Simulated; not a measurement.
`[CH3][Zn][Se]C(F)(F)F` + CH₃OH → `C[O][Zn][CH3]` + `FC(F)(F)[SeH]`  (ligand exchange at a Zn–Se bond)

Program: an electronic-structure code. Geometries: PBE0-D4/def2-TZVP. ΔE: electronic, gas phase. CCSD(T)/CBS is the MP2 limit (def2-TZVPP, def2-QZVPP) plus CCSD(T) − MP2 in def2-TZVPP, frozen cores. This one scheme is used for every species. Functionals use def2-TZVPP. For Se outer-core shells are correlated without core-valence functions, which leaves a few kJ/mol of doubt a bond. Scalar relativity is left out up to krypton. One conformer a species, not always the lowest.

`[CH3][Zn][Se]C(F)(F)F`:

```xyz
10

C    -0.657    1.591   -1.734
Zn    0.339    0.171   -0.878
Se    1.574   -1.542    0.088
C     0.530   -1.472    1.743
F     1.207   -0.903    2.740
F     0.182   -2.690    2.145
F    -0.610   -0.761    1.595
H    -0.200    2.559   -1.522
H    -0.681    1.445   -2.815
H    -1.684    1.601   -1.362
```

CH₃OH:

```xyz
6

C    -0.166    0.244   -0.199
O     0.438   -0.994    0.099
H    -0.490    0.199   -1.239
H     0.532    1.085   -0.096
H    -1.047    0.441    0.424
H     0.733   -0.976    1.012
```

`C[O][Zn][CH3]`:

```xyz
10

C    -1.568   -0.043    1.685
O    -1.379    0.020    0.304
Zn    0.142    0.025   -0.614
C     1.699    0.041   -1.737
H    -1.188   -0.976    2.125
H    -2.642    0.003    1.902
H    -1.094    0.792    2.221
H     2.588    0.289   -1.155
H     1.591    0.784   -2.531
H     1.851   -0.936   -2.199
```

`FC(F)(F)[SeH]`:

Z-matrix (Å, degrees):
```
C
F 1 1.331
F 1 1.331 2 107.3
F 1 1.331 2 108.2 3 -116.6
Se 1 1.960 2 112.5 3 124.2
H 5 1.468 1 91.8 2 -60.6
```

(1) Is it downhill or uphill in electronic energy at CCSD(T)/CBS, and by how much? (Best estimate.)

(2) What do these levels give: LDA (SPW92), PBE-D4, r2SCANh-D4, r2SCAN0-D4, BHLYP-D4, B2PLYP, PBE0, BHLYP, HF/def2-SVP, MP2/def2-SVP, CCSD(T)/def2-SVP, MP2/def2-TZVPP? (Best estimate.)

Largest T1 diagnostic among the species: 0.015.

## Answers

(1) Computed: Uphill: ΔE = +85.1 kJ/mol.

(2) The program gave: LDA (SPW92) 74.1, PBE-D4 78.6, r2SCANh-D4 82.7, r2SCAN0-D4 87.6, BHLYP-D4 88.1, B2PLYP 76.0, PBE0 85.7, BHLYP 84.0, HF/def2-SVP 91.1, MP2/def2-SVP 80.7, CCSD(T)/def2-SVP 77.9, MP2/def2-TZVPP 78.7 kJ/mol.

From PBE to PBE0 (25 % exact exchange), in def2-TZVPP and without D4, ΔE moves by +9.0 kJ/mol. The D4 term adds +3.2 kJ/mol with B3LYP and +1.9 kJ/mol with PBE0; it sums over pairs of atoms, weighted by their polarisabilities, and B3LYP, whose exchange is more repulsive, gets the larger term. Leaving LDA and LC-ωPBE aside and taking each functional with its dispersion term where it has one, the values, not all of them listed here, spread over 17.6 kJ/mol, from BLYP-D4 to BHLYP-D4.

B3LYP here is the variant with VWN-RPA as its local correlation; programs differ in this.

Wall times of runs on species here (6 to 10 atoms): CCSD(T)/def2-SVP single point (2 runs), 0.55 to 4 s each on 2 to 4 threads; BLYP-D4/def2-TZVPP single point (4 runs), 1.2 to 8.5 s each on 2 to 4 threads; r2SCANh-D4/def2-TZVPP single point (4 runs), 2.2 to 19 s each on 2 to 4 threads; LC-wPBE/def2-TZVPP single point (2 runs), 7 to 11 s each on 2 threads; CCSD(T)/def2-TZVPP single point (2 runs), 6.5 to 71 s each on 2 to 4 threads; CCSD(T)/def2-QZVPP single point, 87 s on 2 threads. They ran on AMD EPYC 7R13 or Arm Neoverse V2 (where recorded). Some hosts were shared, so the times are rough. The program was a development build.
